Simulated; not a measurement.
CH2BF, SMILES `B[C]F` (charge 0, multiplicity 3).

Z-matrix (Å, degrees):
```
B
H 1 1.1894
H 1 1.1963 2 123.31
C 1 1.5051 2 118.76 3 180.00
F 4 1.2916 1 129.77 2 -180.00
```
Charge 0, spin multiplicity 3.

Frozen-core energies in cc-pVDZ from the program at a geometry from PBE0-D3(BJ)/def2-TZVP; the HF reference has <S^2> = 2.01 and the T1 diagnostic is 0.024.

```csv
level,energy (Ha)
HF,-163.05484
MP2,-163.40572
CCSD,-163.43825
CCSD(T),-163.44722
```

**Question.** Estimate the energies of CCSDT and CCSDT(Q), and give each level's difference from CCSDT(Q).

**Answer.** 
```csv
level,energy (Ha),difference from CCSDT(Q) (mHa)
MP2,-163.40572,43.35
CCSD,-163.43825,10.82
CCSD(T),-163.44722,1.85
CCSDT,-163.44839,0.68
CCSDT(Q),-163.44907,0.00
```
